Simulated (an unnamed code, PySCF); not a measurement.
Reaction (SMILES): NC1CCC1 → [NH]C1CCC1 + H atom (the H-N bond at the site shown breaks; other sites are not compared here)
Geometries: B3LYP-D3(BJ)/def2-TZVP minima from the unnamed code, one conformer each, not searched for the lowest.

Wanted: bond dissociation energy (enthalpy at 298 K, with B3LYP-D3(BJ) rigid-rotor harmonic-oscillator terms from PySCF), in eV. Correlated levels leave the core frozen unless marked. UHF or UKS for open shells. No spin-orbit coupling. Non-relativistic. CBS(X,Y): correlation extrapolated as X^-3; Hartree-Fock from the larger set. The bracket is a focal-point correction in the basis named.

| level | program | bond dissociation energy (eV) | minus last row |
|---|---|---|---|
| HF/cc-pVQZ | unnamed code | 3.00 | -1.33 |
| PBE0-D3(BJ)/def2-TZVPD | unnamed code + dftd3 | 4.09 | -0.24 |
| r2SCAN0/def2-TZVPD | unnamed code | 4.02 | -0.31 |
| SCS-MP2/6-31G* | unnamed code | 3.87 | -0.46 |
| CCSD/6-31G | unnamed code | 3.70 | -0.63 |
| CCSD(T)/6-31G | unnamed code | 3.71 | -0.62 |
| RI-MP2/CBS(cc-pVTZ,cc-pVQZ)+[CCSD(T)-MP2]/cc-pVTZ | unnamed code | 4.33 | 0.00 |
